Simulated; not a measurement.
Calculated with an electronic-structure code (gas phase, PBE0-D4/def2-TZVP geometries, no zero-point term in ΔE). CCSD(T)/CBS adds triple-zeta CCSD(T) − MP2 to the extrapolated MP2 energy (def2 sets, frozen cores). DFT in def2-TZVPP. Each species was taken in one conformer, which may not be the lowest.

Reaction (formal exchange of groups at a C–C bond): `FC[C@@]1(F)O[C@H]1F` + `C=CN=C` → `C=N/C=C/CF` + `F[C@@H]1O[C@H]1F`

```csv
level,ΔE (kcal/mol)
PBE0-D4,0.0
ωB97M-V,1.1
CCSD/def2-TZVPP,1.0
SCS-MP2/def2-QZVPP,0.7
```

Task: What does CCSD(T)/CBS give? (Estimate.)

Result: The calculation gave: +1.1 kcal/mol. The listed levels differ from it by -1.1, 0.0, -0.1, -0.4 kcal/mol.

Largest T1 diagnostic among the species: 0.013.

CCSD(T)/CBS has its own doubt, a few kJ/mol and more with outer-core shells, so smaller differences from it don't rank the levels.

Wall-clock times of runs on species here: CCSD(T)/def2-TZVPP single point (4 runs), 25 s to 7.5 min each. They ran on 2 to 4 threads of various Arm Neoverse and Intel Xeon processors. Shared hosts; development build.
